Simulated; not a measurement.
Reaction (isomerisation): `N[SiH2]CCF` → `C[SiH2]NCF`

Isolated molecules relaxed with PBE0-D4/def2-TZVP; ΔE leaves out vibrations. CBS: MP2 limit from def2 TZ/QZ plus the TZ coupled-cluster correction, frozen cores. DFT in def2-TZVPP. B3LYP here is the variant with VWN-RPA as its local correlation; programs differ in this. One conformer a species, not always the lowest.

| level | ΔE (kJ/mol) | difference from CCSD(T)/CBS |
| --- | --- | --- |
| PBE-D4 | -8.0 | -6.1 |
| r2SCAN-D4 | -6.7 | -4.8 |
| PBE0-D4 | -5.7 | -3.8 |
| B3LYP-D4 | -8.0 | -6.1 |
| ωB97X-V | -5.9 | -4.0 |
| ωB97M-V | -4.8 | -2.9 |
| B2PLYP | -5.6 | -3.7 |
| PBE | -6.9 | -5.0 |
| r2SCAN | -6.4 | -4.5 |
| PBE0 | -4.7 | -2.8 |
| B3LYP | -6.2 | -4.3 |
| HF/def2-TZVPP | -3.2 | -1.3 |
| MP2/def2-TZVPP | -3.9 | -2.0 |
| SCS-MP2/def2-TZVPP | -3.8 | -1.9 |
| CCSD/def2-TZVPP | -3.3 | -1.4 |
| CCSD(T)/def2-TZVPP | -4.3 | -2.4 |
| HF/def2-QZVPP | -2.8 | -0.9 |
| MP2/def2-QZVPP | -2.4 | -0.5 |
| SCS-MP2/def2-QZVPP | -2.2 | -0.3 |
| HF/CBS(def2) | -2.7 | -0.8 |
| MP2/CBS(def2) | -1.5 | 0.4 |
| CCSD/CBS(def2) | -0.9 | 1.0 |
| CCSD(T)/CBS | -1.9 | 0 |

Largest T1 diagnostic among the species: 0.011.

CCSD(T)/CBS has its own doubt, a few kJ/mol and more with outer-core shells, so smaller differences from it don't rank the levels.

Wall times of runs on species here (13 atoms): PBE-D4/def2-TZVPP single point (2 runs), 2.9 to 3.1 s each; r2SCAN-D4/def2-TZVPP single point (2 runs), 6 s each; wB97M-V/def2-TZVPP single point (2 runs), 14 s each; CCSD(T)/def2-TZVPP single point (2 runs), 4.6 to 4.9 min each. They ran on 4 threads of Arm Neoverse V1. The hosts were shared, so the times are rough. The program was a development build.
